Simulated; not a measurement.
Consider the ligand exchange at a B–C bond: `CCB(C)O` + H₂Se → `CB(O)[SeH]` + `CC`.

Isolated molecules relaxed with PBE0-D4/def2-TZVP; ΔE leaves out vibrations. CCSD(T)/CBS adds triple-zeta CCSD(T) − MP2 to the extrapolated MP2 energy (def2 sets, frozen cores). This one scheme is used for every species. Functionals use def2-TZVPP. For Se outer-core shells are correlated without core-valence functions, which leaves a few kJ/mol of doubt a bond. Scalar relativity is left out up to krypton. One conformer a species, not always the lowest.

| species | r2SCAN0-D4 energy (Eh) |
| --- | --- |
| `CCB(C)O` | -219.82065 |
| H₂Se | -2402.72870 |
| `CB(O)[SeH]` | -2542.77827 |
| `CC` | -79.79630 |

Work out ΔE.

ΔE = (-2542.77827) + (-79.79630) − (-219.82065) − (-2402.72870) = -0.02522 Eh = -15.8 kcal/mol. CCSD(T)/CBS gives -15.7 kcal/mol.

Largest T1 diagnostic among the species: 0.011.

Leaving LDA and LC-ωPBE aside and taking each functional with its dispersion term where it has one, the values, not all of them listed here, spread over 1.8 kcal/mol, from PBE-QIDH to CAM-B3LYP-D4. LDA lies +2.0 kcal/mol from PBE without D4.

Wall-clock times of runs on species here (3 to 14 atoms): LC-wPBE/def2-TZVPP single point (2 runs), 0.72 to 2.1 s each; PBE0-D4/def2-TZVP vibrational analysis (4 runs), 4.5 s to 3.1 min each. They ran on 2 to 4 threads of various AMD EPYC and Arm Neoverse processors (where recorded). Some hosts were shared, and the program was a development build.
